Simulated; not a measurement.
## Which is lower?

The two ends of one reaction step of C2H9NSi, singlet (PBE0-D4/def2-TZVP).

A:

| atom | x (Å) | y (Å) | z (Å) |
| --- | --- | --- | --- |
| Si1 | -1.0247 | 0.3368 | 0.2309 |
| N2 | 0.5779 | 0.7694 | 0.6835 |
| C3 | 1.6557 | -0.1853 | 0.8224 |
| C4 | -1.0598 | -0.4028 | -1.4823 |
| H5 | -0.4739 | -1.3243 | -1.5306 |
| H6 | -1.6635 | -0.6525 | 1.1574 |
| H7 | -1.8148 | 1.5969 | 0.2959 |
| H8 | 0.6799 | 1.5747 | 1.2801 |
| H9 | 1.5701 | -0.9550 | 0.0509 |
| H10 | 2.6274 | 0.2967 | 0.6799 |
| H11 | 1.6707 | -0.6977 | 1.7941 |
| H12 | -0.6587 | 0.2964 | -2.2190 |
| H13 | -2.0862 | -0.6532 | -1.7635 |

B:

```xyz
13
angstrom
Si -1.2560 0.3910 -0.0016
N 0.7169 0.7503 0.3864
C 1.4591 -0.4968 0.6160
C -1.4851 -0.6177 -1.3678
H 1.0582 1.2071 -0.4554
H -1.4714 -0.1332 1.3792
H -1.5531 1.8517 -0.0776
H 0.8397 1.4015 1.1588
H 1.2227 -1.1736 -0.2069
H 2.5356 -0.3286 0.6715
H 1.1104 -0.9458 1.5456
H -1.6227 -0.2097 -2.3623
H -1.5542 -1.6961 -1.2860
```

Program: an electronic-structure code. Basis: def2-TZVPP. Cores are frozen in the correlated methods. B3LYP uses VWN-RPA correlation.

(1) Which structure is lower at CCSD(T), and by how much? (Judge from chemistry; the value comes from the calculation.)

The T1 diagnostic stays at or below 0.012.

Results:

(1) By the calculation: A, by 50.91 kcal/mol (electronic energy, against the other). By their contacts, A is C₂H₉NSi (CN[SiH2]C) and B is C₂H₉NSi ([CH2][SiH2][NH2][CH3]).

All methods give the same order:

```
      method  E(B) − E(A) (kcal/mol)
       SPW92                   46.64
      PBE-D4                   47.45
     BLYP-D4                   48.09
   r2SCAN-D4                   50.49
      B97M-V                   50.57
     PBE0-D4                   50.70
    B3LYP-D4                   50.83
  r2SCAN0-D4                   52.33
    BHLYP-D4                   54.20
CAM-B3LYP-D4                   52.69
     wB97X-V                   53.00
     wB97M-V                   50.96
      B2PLYP                   51.36
    PBE-QIDH                   52.51
  RPA on PBE                   50.71
          HF                   58.12
         MP2                   51.23
        CCSD                   52.44
     CCSD(T)                   50.91
```

Labels in which every atom is bracketed show which atoms are joined, not bond orders.

For scale, one of the runs: CCSD(T)/def2-TZVPP, 261 basis functions, launched by `dft run in.yaml --threads 4 --pin off --events-out ev --progress --plain --max-ram 9574MiB`. Time: 2 min of wall clock on 4 CPU threads of an Arm Neoverse V2; the host was shared. Peak host memory: 6.2 GiB.
